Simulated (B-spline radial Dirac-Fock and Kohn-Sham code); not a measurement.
Model: Dirac-Fock densities. Program: a radial finite-basis atomic code.

Q: This computed X-ray form factor belongs to an atom or ion in its tabulated ground configuration. Which?

```
sin θ/λ (Å⁻¹)      f₀
         0.05  76.802
         0.07  76.613
         0.17  74.774
         0.21  73.653
         0.33  69.234
         0.41  65.654
         0.64  54.517
          0.8  47.450
         1.94  21.810
```

A: No²⁵⁺, with 77 electrons in [Xe] 4f14 5d9. f₀ tends to the number of electrons as s goes to zero, which the first rows give only roughly, and the rate of fall reflects the nuclear charge, 102.

Q: This computed X-ray form factor belongs to an atom or ion in its tabulated ground configuration. Which?

```
sin θ/λ (Å⁻¹)      f₀
         0.08  38.902
         0.13  38.743
         0.19  38.454
         0.22  38.271
         0.26  37.989
         0.43  36.340
         0.72  32.305
         1.41  21.948
         1.68  18.968
```

A: Po⁴⁵⁺, with 39 electrons in [Kr] 4d3. f₀ tends to the number of electrons as s goes to zero, which the first rows give only roughly, and the rate of fall reflects the nuclear charge, 84.

Q: This computed X-ray form factor belongs to an atom or ion in its tabulated ground configuration. Which?

```
sin θ/λ (Å⁻¹)      f₀
         0.13  35.601
         0.15  35.470
         0.24  34.673
         0.39  32.693
         0.75  26.281
         1.04  21.402
         1.69  14.272
         1.98  12.086
         2.74   7.833
```

A: Dy³⁰⁺, with 36 electrons in [Ar] 3d10 4s2 4p6. f₀ tends to the number of electrons as s goes to zero, which the first rows give only roughly, and the rate of fall reflects the nuclear charge, 66.
